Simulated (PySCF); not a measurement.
Species: C3H5BO2.
InChI=1S/C3H5BO2/c5-4(6)3-1-2-3/h1-3,5-6H

Method used: TDDFT wB97X-D/def2-SVPD, vertical, gas phase, core orbitals frozen in the response in PySCF 2.14.0, density-fitted response routines. One conformer (not necessarily the lowest) at the PBE0-D3(BJ)/def2-SVP geometry, without solvent, vibrations or thermal averaging. Torsions of this conformer, `[OH:1][B:2]([OH:3])[CH:4]1[CH:5]=[CH:6]1`: O1–B2–C4–C5 -29°, H–O1–B2–O3 180°, H–O3–B2–O1 0°.

```tsv
state	E (eV)	λ (nm)	ν̃ (cm⁻¹)	f	|μ| (D)	symmetry	main configurations (H = HOMO, L = LUMO)
S1	5.94	208.9	47870	0.043	1.39	A″	H→L (95%)
S2	6.39	194.2	51500	0.0053	0.47	A′	H-1→L (97%)
S3	7.07	175.4	57010	0.014	0.71	A′	H→L+1 (74%), H→L+2 (20%)
S4	7.13	173.8	57540	0.0068	0.50	A″	H→L+3 (78%), H→L+6 (16%)
S5	7.48	165.8	60320	0.0033	0.34	A″	H-3→L (77%), H-4→L (11%)
S6	7.73	160.4	62340	0.048	1.29	A′	H→L+2 (66%), H→L+5 (15%), H→L+1 (14%)
S7	8.24	150.5	66450	0.072	1.52	A′	H→L+4 (86%)
S8	8.30	149.4	66940	0.0019	0.25	–	H-1→L+1 (70%), H-1→L+2 (10%), H-2→L+1 (8%)
S9	8.35	148.5	67360	0.0029	0.31	A″	H→L+6 (76%), H→L+3 (17%)
S10	8.45	146.8	68110	0.0008	0.16	–	H-2→L+1 (78%), H-1→L+1 (10%)
```

Triplets, Tamm–Dancoff:

```tsv
state	E (eV)	λ (nm)	main configurations (H = HOMO, L = LUMO)
T1	4.04	306.8	H→L (92%)
T2	6.00	206.7	H-1→L (97%)
T3	6.64	186.6	H→L+3 (70%), H→L+6 (25%)
T4	7.01	176.9	H-3→L (82%)
```

The lowest singlet comes at 209 nm (573 kJ/mol) in the ultraviolet; it is of moderate strength; its leading configuration is HOMO→LUMO (95%). The strongest level in the table is S7 at 8.24 eV (150 nm, f = 0.072). Löwdin shares by element: HOMO carbon 73%, boron 9% (atoms not listed hold the other 18%); LUMO carbon 79%, hydrogen 7% or more. The listed states span 2.51 eV, and the widest gap between neighbours is 0.68 eV (S2 to S3). Orbital energies (eV): HOMO-3 -11.74, HOMO-2 -11.19, HOMO-1 -10.44, HOMO -9.16, LUMO 1.48, LUMO+1 1.71, LUMO+2 2.55. The oscillator strengths of these states sum to 0.198; summed over the whole spectrum of an exact calculation they would give the number of electrons, 44 (Thomas–Reiche–Kuhn). All these states lie below the vertical ionisation energy of 9.58 eV (ΔSCF). Symmetry labels in Cs follow from the direction of the transition dipole and are given only for states with f of 0.002 or more. Singlets were solved by full linear response, triplets in the Tamm–Dancoff approximation.

Hardware: one thread, Arm Neoverse V1, shared host. Cost: 33 s.
